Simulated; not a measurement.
The nuclear charge of neutral protactinium is varied continuously with 91 electrons held in [Rn] 5f2 6d1 7s2. All-electron calculation, Dirac Kohn-Sham, PBE, spin-unpolarised, spherical densities, point nucleus; open shells are shared between the two j in proportion to 2j + 1. Program: a radial shooting solver on a logarithmic mesh with Libxc functionals. By the Hellmann-Feynman theorem dE/dZ = E(electron-nucleus)/Z, the electronic potential at the nucleus.

| Z | E (hartree) | E(electron-nucleus)/Z (hartree) | HOMO | e(HOMO) (eV) | <r> HOMO (bohr) |
|---|---|---|---|---|---|
| 91 | -27302.0064 | -773.048 | 5f7/2 | -1.946 | 1.659 |
| 91.25 | -27495.7367 | -776.796 | 6d5/2 | -3.799 | 3.215 |
| 91.5 | -27690.4052 | -780.554 | 6d5/2 | -5.564 | 3.043 |
| 91.75 | -27886.0145 | -784.323 | 6d5/2 | -7.466 | 2.903 |
| 92 | -28082.5676 | -788.104 | 6d5/2 | -9.492 | 2.786 |

 No converged solution with all levels bound was reached at Z = 90.75.

Timing: 6 timed runs behind this (1 unconverged or failed) lasted 0.32 to 1 s of wall time each (median 0.32 s), on one thread (processor not recorded).
